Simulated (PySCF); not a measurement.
**Zn(nBu)2: computed shieldings and shifts**

Zn(nBu)2, C8H18Zn, point group C2.

Geometry:
```json
{"atom": "Zn1", "x (Å)": "-0.206", "y (Å)": "-0.205", "z (Å)": "0.001"}
{"atom": "C2", "x (Å)": "-0.247", "y (Å)": "-0.164", "z (Å)": "1.959"}
{"atom": "C3", "x (Å)": "-1.304", "y (Å)": "0.764", "z (Å)": "2.561"}
{"atom": "C4", "x (Å)": "-1.368", "y (Å)": "0.758", "z (Å)": "4.090"}
{"atom": "C5", "x (Å)": "-0.115", "y (Å)": "1.287", "z (Å)": "4.772"}
{"atom": "H6", "x (Å)": "-0.407", "y (Å)": "-1.196", "z (Å)": "2.324"}
{"atom": "H7", "x (Å)": "0.761", "y (Å)": "0.119", "z (Å)": "2.312"}
{"atom": "H8", "x (Å)": "-1.133", "y (Å)": "1.803", "z (Å)": "2.223"}
{"atom": "H9", "x (Å)": "-2.303", "y (Å)": "0.494", "z (Å)": "2.176"}
{"atom": "H10", "x (Å)": "-2.237", "y (Å)": "1.358", "z (Å)": "4.413"}
{"atom": "H11", "x (Å)": "-1.568", "y (Å)": "-0.273", "z (Å)": "4.433"}
{"atom": "H12", "x (Å)": "-0.223", "y (Å)": "1.287", "z (Å)": "5.867"}
{"atom": "H13", "x (Å)": "0.769", "y (Å)": "0.677", "z (Å)": "4.529"}
{"atom": "H14", "x (Å)": "0.101", "y (Å)": "2.322", "z (Å)": "4.460"}
{"atom": "C15", "x (Å)": "-0.161", "y (Å)": "-0.247", "z (Å)": "-1.957"}
{"atom": "C16", "x (Å)": "0.781", "y (Å)": "-1.290", "z (Å)": "-2.560"}
{"atom": "C17", "x (Å)": "0.776", "y (Å)": "-1.352", "z (Å)": "-4.089"}
{"atom": "C18", "x (Å)": "1.282", "y (Å)": "-0.089", "z (Å)": "-4.769"}
{"atom": "H19", "x (Å)": "-1.191", "y (Å)": "-0.419", "z (Å)": "-2.323"}
{"atom": "H20", "x (Å)": "0.108", "y (Å)": "0.766", "z (Å)": "-2.310"}
{"atom": "H21", "x (Å)": "1.818", "y (Å)": "-1.107", "z (Å)": "-2.221"}
{"atom": "H22", "x (Å)": "0.522", "y (Å)": "-2.294", "z (Å)": "-2.178"}
{"atom": "H23", "x (Å)": "1.392", "y (Å)": "-2.209", "z (Å)": "-4.413"}
{"atom": "H24", "x (Å)": "-0.251", "y (Å)": "-1.570", "z (Å)": "-4.433"}
{"atom": "H25", "x (Å)": "1.295", "y (Å)": "-0.199", "z (Å)": "-5.864"}
{"atom": "H26", "x (Å)": "0.650", "y (Å)": "0.782", "z (Å)": "-4.535"}
{"atom": "H27", "x (Å)": "2.309", "y (Å)": "0.152", "z (Å)": "-4.448"}
```

GIAO calculations in PySCF 2.14.0 with density-fitted response routines on the PBE0-D3(BJ)/def2-SVP structure: isolated species, non-relativistic, equivalent atoms averaged; basis pcSseg-1 (pcSseg-2 on Zn).

Question: Give the isotropic shieldings (ppm) with B3LYP, PBE, PBE0.

Answer: 
| atoms | environment | B3LYP | PBE | PBE0 |
| --- | --- | --- | --- | --- |
| Zn1 | Zn bonded to 2 C | 1472 | 1430 | 1505 |
| C4/C17 | carbon bonded to 2 C, 2 H | 147.9 | 148.6 | 154.8 |
| C3/C16 | carbon bonded to 2 C, 2 H | 149.0 | 149.9 | 156.1 |
| C5/C18 | carbon bonded to C, 3 H | 165.7 | 167.0 | 171.6 |
| C2/C15 | carbon bonded to C, Zn, 2 H | 167.1 | 166.1 | 174.9 |
| H8/H9/H21/H22 | hydrogen on a carbon bonded to 2 C | 29.94 | 29.66 | 29.85 |
| H10/H11/H23/H24 | hydrogen on a carbon bonded to 2 C | 30.13 | 29.88 | 30.04 |
| H12/H13/H14/H25/H26/H27 | hydrogen on a carbon bonded to C | 30.45 | 30.29 | 30.36 |
| H6/H7/H19/H20 | hydrogen on a carbon bonded to C, Zn | 31.05 | 30.71 | 31.00 |
| HOMO–LUMO gap (eV) | – | 6.65 | 5.25 | 7.15 |

Question: And the chemical shifts, against references computed in the same way?

Answer: 
```json
{"atoms": "C4/C17", "nucleus, reference": "¹³C, TMS", "B3LYP": "31.3", "PBE": "31.4", "PBE0": "29.6"}
{"atoms": "C3/C16", "nucleus, reference": "¹³C, TMS", "B3LYP": "30.2", "PBE": "30.1", "PBE0": "28.3"}
{"atoms": "C5/C18", "nucleus, reference": "¹³C, TMS", "B3LYP": "13.5", "PBE": "13.1", "PBE0": "12.8"}
{"atoms": "C2/C15", "nucleus, reference": "¹³C, TMS", "B3LYP": "12.1", "PBE": "13.9", "PBE0": "9.6"}
{"atoms": "H8/H9/H21/H22", "nucleus, reference": "¹H, TMS", "B3LYP": "1.45", "PBE": "1.54", "PBE0": "1.41"}
{"atoms": "H10/H11/H23/H24", "nucleus, reference": "¹H, TMS", "B3LYP": "1.26", "PBE": "1.31", "PBE0": "1.22"}
{"atoms": "H12/H13/H14/H25/H26/H27", "nucleus, reference": "¹H, TMS", "B3LYP": "0.93", "PBE": "0.91", "PBE0": "0.91"}
{"atoms": "H6/H7/H19/H20", "nucleus, reference": "¹H, TMS", "B3LYP": "0.33", "PBE": "0.49", "PBE0": "0.26"}
```

Question: Which part of the shielding of Zn1 depends on the functional?

Answer: Diamagnetic: B3LYP 2529, PBE 2528, PBE0 2529 ppm; paramagnetic: B3LYP -1057, PBE -1098, PBE0 -1024 ppm. The diamagnetic part, set mainly by inner electrons, hardly moves; the paramagnetic part goes with low-lying magnetically allowed excitations and carries the spread.

Wall time of the runs with 27 atoms in the input: B3LYP/pcSseg-1 Zn:pcSseg-2 NMR shielding, 1.9 min; PBE/pcSseg-1 Zn:pcSseg-2 NMR shielding, 2.5 min; PBE0/pcSseg-1 Zn:pcSseg-2 NMR shielding, 2.7 min. They ran on 2 threads of Intel Xeon Platinum 8259CL. Each time covers all that its run computed. The hosts were shared with other jobs.
